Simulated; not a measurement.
The numbers below are computed, except where a source is named.
Effect of the nuclear size on the thorium ion Th2+, [Rn] 5f1 6d1. Code: a radial shooting solver on a logarithmic mesh with Libxc functionals. Model: Dirac Kohn-Sham, PBE, spin-unpolarised, spherical densities, finite nucleus; open shells are shared between the two j in proportion to 2j + 1; Fermi nuclear charge, rms radius 5.7848 fm. The rms radius is varied about that value; shifts are against it.

| rms radius (fm) | total energy shift (eV) | density at nucleus (e/bohr^3) | 1s1/2 shift (meV) | 2s1/2 shift (meV) | 6s1/2 shift (meV) | 6p1/2 shift (meV) | 7s1/2 (empty) shift (meV) | 5f7/2 shift (meV) | 7p1/2 (empty) shift (meV) |
|---|---|---|---|---|---|---|---|---|---|
| 4.7204 | -103 | 5.819e+06 | -40000 | -6590 | -19.3 | -0.213 | -3.36 | 1.72 | -0.180 |
| 5.3394 | -44.1 | 5.446e+06 | -17200 | -2830 | -8.30 | -0.093 | -1.44 | 0.738 | -0.077 |
| 5.7848 | 0 | 5.216e+06 | 0.000 | 0.000 | 0.000 | 0.000 | 0.000 | 0.000 | 0.000 |
| 6.2939 | 52.4 | 4.985e+06 | 20400 | 3360 | 9.85 | 0.112 | 1.71 | -0.877 | 0.092 |
| 6.5542 | 80.0 | 4.877e+06 | 31200 | 5130 | 15.0 | 0.172 | 2.62 | -1.34 | 0.141 |

Slopes of the eigenvalues against <r^2> in GHz/fm^2, as finite differences over the two radii next to the reference (eigenvalue slopes, not the field-shift constants of lines): 1s1/2 819000, 2s1/2 135000, 6s1/2 395, 6p1/2 4.46, 7s1/2 (empty) 68.8, 5f7/2 -35.2, 7p1/2 (empty) 3.69.

Timing: 5 timed runs behind this took 0.25 to 0.39 s of wall time each (median 0.35 s), on one thread (processor not recorded).
